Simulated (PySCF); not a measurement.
A series of substituents X on one scaffold: SiF3-X. All species are isolated molecules in the gas phase. Strings in code marks are SMILES.

Method: PBE-D3(BJ)/def2-TZVP (PySCF). 

| species | S1 oscillator strength | HOMO (eV) |
|---|---|---|
| X = methyl | 0.169 | -8.90 |
| X = hydroxy | 0.027 | -8.80 |
| X = silyl | 0.036 | -8.11 |
| X = AlH2 | 0.006 | -7.35 |
